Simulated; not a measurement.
Species: the protactinium ion Pa35+. Configuration: [Kr] 4d10 4f10.

Calculated with a radial shooting solver on a logarithmic mesh with Libxc functionals: scalar-relativistic Kohn-Sham, PBEsol, spin-polarised, spherical densities, finite nucleus; open shells are filled with parallel spins first (spin-orbit coupling, left out, can overturn this in heavy ions); Fermi nuclear charge, rms radius 5.6995 fm.

Energy parts (hartree):
part                       energy
total                 -26548.0842
kinetic                31134.3373
electron-nucleus      -64570.6621
Hartree                 7296.7616
exchange-correlation    -408.5210

Orbitals (lengths in bohr, moments of r in powers of bohr; r(max) is where P^2 peaks; r(90%) holds 90 % of the orbital's charge):
orbital,occ.,eigenvalue (hartree),r(90%),<r^4>,r(max),<r^2>
1s up,1,-4191.913,0.0257,2.079e-07,0.008293,0.0002702
1s down,1,-4191.914,0.0257,2.079e-07,0.008293,0.0002702
2s up,1,-816.5096,0.0910,0.00002859,0.04914,0.004041
2s down,1,-816.5002,0.0910,0.00002858,0.04914,0.004040
2p up,3,-688.7896,0.0885,0.00002570,0.04184,0.003589
2p down,3,-688.7813,0.0885,0.00002569,0.04184,0.003589
3s up,1,-237.6794,0.220,0.0009999,0.1389,0.02577
3s down,1,-237.4814,0.220,0.0009979,0.1388,0.02575
3p up,3,-202.0467,0.230,0.001176,0.1412,0.02746
3p down,3,-201.8386,0.230,0.001174,0.1412,0.02742
3d up,5,-170.6335,0.216,0.0009016,0.1153,0.02280
3d down,5,-170.4712,0.216,0.0008984,0.1152,0.02276
4s up,1,-90.10595,0.454,0.01848,0.3060,0.1143
4s down,1,-89.82171,0.454,0.01853,0.3061,0.1145
4p up,3,-78.05673,0.487,0.02434,0.3247,0.1304
4p down,3,-77.79132,0.488,0.02443,0.3248,0.1306
4d up,5,-65.92926,0.507,0.02806,0.3248,0.1371
4d down,5,-65.66666,0.508,0.02822,0.3250,0.1375
4f up,7,-53.42708,0.500,0.02568,0.2763,0.1250
4f down,3,-53.12626,0.501,0.02597,0.2767,0.1257

The highest occupied level is 4f down at -1445.6 eV. Spin moment in Bohr magnetons: 4. The electron density at the nucleus is 6.278e+06 e/bohr^3 (large components only). Summed over all electrons, <r^2> = 4.111 bohr^2, which gives a Langevin (diamagnetic) susceptibility term of -3.26 x 10^-6 cm^3/mol. For comparison, the ionisation energy in NIST's Atomic Spectra Database is 1450 eV (theoretical). In exact Kohn-Sham theory the highest level is minus the ionisation energy, but local and semilocal functionals leave it too shallow, through self-interaction and a potential that decays too fast; potentials with the right tail come closer. The spin density at the nucleus is -68.5 e/bohr^3 (1s 0.1, 2s -16.1, 3s -126.7, 4s 74.2). The density falls to 0.001 e/bohr^3 at r = 1.06 bohr.

Timing: the run behind this took 0.19 s (wall time) on one thread (processor not recorded).
